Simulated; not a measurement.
Values are calculated unless marked as measured or tabulated.
Q: Valence configurations of Ac (all share [Rn]). Level of theory: scalar-relativistic Kohn-Sham, SCAN, spin-unpolarised, spherical densities, finite nucleus; meta-GGA in the generalised Kohn-Sham scheme; Fermi nuclear charge, rms radius 5.6697 fm (a radial shooting solver on a logarithmic mesh with Libxc functionals). Order these by energy: 6d1 7s1.5 7p0.5; 6d1 7s1 7p1; 7s2 7p1; 6d1 7p2; 6d1 7s2; 5f1 6d2; 6d2 7p1; 6d2 7s1.

A: From the lowest, in eV above it: 6d1 7s2 0.000; 7s2 7p1 1.435; 6d1 7s1.5 7p0.5 1.501; 6d2 7s1 1.945; 6d1 7s1 7p1 2.988; 6d2 7p1 4.577; 6d1 7p2 5.878; 5f1 6d2 6.294. NIST lists [Rn] 6d1 7s2 as the ground configuration; this level of theory agrees among the configurations tried. The energies are those of spherical spin-averaged densities, not of single terms. No valid solution was reached for [Rn] 5f1 6d1 7s1; [Rn] 5f1 7s2.

Run times: 10 timed runs behind this (2 unconverged or failed) lasted 0.21 to 2.7 s of wall time each (median 0.23 s), on one thread (processor not recorded).
